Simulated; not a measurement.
Consider the cleavage of the Al–Si bond: `[CH3][AlH][SiH2][GaH2]` + `NBO` → `[CH3][AlH][O]BN` + `[SiH3][GaH2]`.

Calculated with an electronic-structure code (gas phase, PBE0-D4/def2-TZVP geometries, no zero-point term in ΔE). CCSD(T)/CBS is the MP2 limit (def2-TZVPP, def2-QZVPP) plus CCSD(T) − MP2 in def2-TZVPP, frozen cores. This one scheme is used for every species. DFT in def2-TZVPP. For Ga outer-core shells are correlated without core-valence functions, which leaves a few kJ/mol of doubt a bond. Scalar relativity is left out up to krypton. One conformer a species, not always the lowest.

| level | ΔE (kcal/mol) |
| --- | --- |
| ωB97M-V | -31.1 |
| MP2/def2-QZVPP | -31.2 |

Question: What does CCSD(T)/CBS give? (Best estimate.)

Answer: the program gave: -29.6 kcal/mol. The listed levels differ from it by -1.5, -1.6 kcal/mol.

Largest T1 diagnostic among the species: 0.013.

From PBE to PBE0 (25 % exact exchange), in def2-TZVPP and without D4, ΔE moves by −1.4 kcal/mol. In def2-TZVPP, CCSD(T) changes the Hartree–Fock value by +6.4 kcal/mol (the triples alone add +1.0 kcal/mol) and MP2 changes it by +4.9 kcal/mol.

CCSD(T)/CBS has its own doubt, a few kJ/mol and more with outer-core shells, so smaller differences from it don't rank the levels.

Wall times of runs on species here (7 to 12 atoms): PBE0-D4/def2-TZVPP single point (4 runs), 1.4 to 3.7 s each; PBE0-D4/def2-TZVP relaxation (4 runs), 7.5 s to 3.5 min each. They ran on 2 to 4 threads of Arm Neoverse V1 or Arm Neoverse V2 (where recorded). Some hosts were shared, so the times are rough. The program was a development build.
